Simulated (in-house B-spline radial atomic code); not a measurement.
A radial electron density 4πr²n(r) was computed for an atom or ion in its tabulated ground configuration with a B-spline radial code for spherical atoms; method: Dirac-Kohn-Sham OLYP, spherical fractional occupations. Columns: r (bohr), 4πr²n(r) (electrons per bohr), bar.

```
0.000204    3.654 #
0.000241    4.697 #
0.000283    5.947 ##
0.000334    7.544 ##
0.000394    9.514 ###
0.000464    11.92 ###
0.000547    14.88 ####
0.000645     18.5 #####
 0.00076    22.87 ######
0.000895    28.11 ########
 0.00106    34.59 #########
 0.00124    41.68 ###########
 0.00147    50.64 ##############
 0.00173    60.51 ################
 0.00204    71.76 ###################
  0.0024    83.96 #######################
 0.00283    97.18 ##########################
 0.00333    110.6 ##############################
 0.00393    123.9 ##################################
 0.00463    135.9 #####################################
 0.00546    145.7 #######################################
 0.00643    151.9 #########################################
 0.00758      154 ##########################################
 0.00893    151.4 #########################################
  0.0105    144.9 #######################################
  0.0124    135.8 #####################################
  0.0146    127.4 ##################################
  0.0172    122.8 #################################
  0.0203      125 ##################################
  0.0239    134.5 ####################################
  0.0282    148.7 ########################################
  0.0332    160.7 ###########################################
  0.0392    162.7 ############################################
  0.0462    149.2 ########################################
  0.0544    121.7 #################################
  0.0641    88.36 ########################
  0.0756    60.37 ################
  0.0891     44.5 ############
   0.105    38.05 ##########
   0.124    33.04 #########
   0.146    24.56 #######
   0.172    14.08 ####
   0.203    5.823 ##
   0.239    1.702 
   0.281   0.3353 
   0.332    0.039 
   0.391 0.002802 
   0.461 0.0001034
```

Q: Which atom or ion is it?
A. Cf85+
B. Cm85+
C. Bk85+
D. Md86+

A: A. The area under the curve, ∫4πr²n dr = ∫r·4πr²n d(ln r) on this logarithmic grid, is 13 electrons, which only this option has. The configuration is [Ne] 3s2 3p1.

The calculation behind this needed 0.49 s of wall time on one thread (processor not recorded).
